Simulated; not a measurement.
Values are calculated unless marked as measured or tabulated.
Dispersion coefficients C6 (hartree bohr^6) between ground-configuration atoms and ions, from the Casimir-Polder integral (3/pi) of alpha_A(iw) alpha_B(iw). Level of theory: scalar-relativistic Kohn-Sham, LDA (Slater exchange, Perdew-Wang correlation), spin-polarised, spherical densities, finite nucleus; open shells are filled with parallel spins first (spin-orbit coupling, left out, can overturn this in heavy ions); Fermi nuclear charge, rms radius of each element as measured or else 0.836 A^(1/3) + 0.57 fm (a radial shooting solver on a logarithmic mesh with Libxc functionals). Response by self-consistent Sternheimer equations with the Hartree and adiabatic LDA kernel, the relativistic mass of each level held fixed and spin-orbit coupling left out. For heavy and open-shell atoms this level of theory can miss by tens of per cent.

C6     Mo+    W3+    Fm     Db
Mo+  146.2
W3+  72.45  39.86
Fm   435.2  192.5  1503
Db   366.9  169.6  1191  969.8

Static polarisabilities (bohr^3): Mo+ ([Kr] 4d5) 22.34, W3+ ([Xe] 4f14 5d3) 7.625, Fm ([Rn] 5f12 7s2) 109.3, Db ([Rn] 5f14 6d3 7s2) 75.78. The combination rule 2 Ca Cb / ((alpha_b/alpha_a) Ca + (alpha_a/alpha_b) Cb) gives 429.9 for Fm-Mo+, against 435.2 from the integral.

Time and hardware: 4 timed runs behind this took 1.6 to 4.2 s of wall time each, on one thread (processor not recorded).
